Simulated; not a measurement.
Rn+, configuration [Hg] 6p5.

All-electron calculation, Dirac Kohn-Sham, PBEsol, spin-unpolarised, spherical densities, finite nucleus; open shells fill j = l - 1/2 first; Fermi nuclear charge, rms radius 5.6915 fm. Program: a radial shooting solver on a logarithmic mesh with Libxc functionals.

Energy parts (hartree):
| part | energy |
|---|---|
| total | -23605.5087 |
| kinetic | 27959.4628 |
| electron-nucleus | -60112.9196 |
| Hartree | 8965.7814 |
| exchange-correlation | -417.8334 |

Orbitals (lengths in bohr, moments of r in powers of bohr; <r^-3> diverges for s and p1/2; r(90%) holds 90 % of the orbital's charge):
| orbital | occ. | eigenvalue (hartree) | <r^-3> | <r^4> | r(90%) | small-component weight |
|---|---|---|---|---|---|---|
| 1s1/2 | 2 | -3613.623 | - | 2.790e-07 | 0.0277 | 1.09e-01 |
| 2s1/2 | 2 | -657.7330 | - | 0.00003912 | 0.0985 | 2.53e-02 |
| 2p1/2 | 2 | -633.2533 | - | 0.00002276 | 0.0857 | 2.55e-02 |
| 2p3/2 | 4 | -532.2302 | 27690 | 0.00003893 | 0.0982 | 2.21e-02 |
| 3s1/2 | 2 | -161.5273 | - | 0.001402 | 0.240 | 8.60e-03 |
| 3p1/2 | 2 | -150.3295 | - | 0.001202 | 0.231 | 8.56e-03 |
| 3p3/2 | 4 | -127.4836 | 6671 | 0.001781 | 0.255 | 7.56e-03 |
| 3d3/2 | 4 | -109.1505 | 1178 | 0.001150 | 0.229 | 7.45e-03 |
| 3d5/2 | 6 | -104.3652 | 940.3 | 0.001291 | 0.236 | 7.20e-03 |
| 4s1/2 | 2 | -38.73609 | - | 0.02973 | 0.511 | 3.03e-03 |
| 4p1/2 | 2 | -33.78588 | - | 0.03084 | 0.517 | 2.93e-03 |
| 4p3/2 | 4 | -28.03979 | 1689 | 0.04459 | 0.567 | 2.55e-03 |
| 4d3/2 | 4 | -19.99011 | 274.6 | 0.04933 | 0.583 | 2.34e-03 |
| 4d5/2 | 6 | -18.91931 | 213.8 | 0.05487 | 0.599 | 2.25e-03 |
| 4f5/2 | 6 | -8.40803 | 49.66 | 0.07016 | 0.635 | 1.90e-03 |
| 4f7/2 | 8 | -8.14923 | 46.84 | 0.07411 | 0.644 | 1.86e-03 |
| 5s1/2 | 2 | -7.70431 | - | 0.6242 | 1.09 | 8.84e-04 |
| 5p1/2 | 2 | -5.90642 | - | 0.7962 | 1.16 | 7.95e-04 |
| 5p3/2 | 4 | -4.70188 | 350.6 | 1.187 | 1.28 | 6.70e-04 |
| 5d3/2 | 4 | -2.12014 | 42.69 | 2.599 | 1.56 | 4.83e-04 |
| 5d5/2 | 6 | -1.95723 | 32.58 | 2.976 | 1.62 | 4.55e-04 |
| 6s1/2 | 2 | -1.11934 | - | 21.45 | 2.65 | 1.73e-04 |
| 6p1/2 | 2 | -0.68877 | - | 42.36 | 3.14 | 1.25e-04 |
| 6p3/2 | 3 | -0.54314 | 40.60 | 70.28 | 3.57 | 9.63e-05 |

The highest occupied level is 6p3/2 at -14.779 eV. The density falls to 0.001 e/bohr^3 at r = 4.25 bohr. The electron density at the nucleus is 3.755e+06 e/bohr^3. Summed over all electrons, <r^2> = 64.41 bohr^2, which gives a Langevin (diamagnetic) susceptibility term of -51 x 10^-6 cm^3/mol.

The run behind this took 0.19 s of wall time on one thread (processor not recorded).
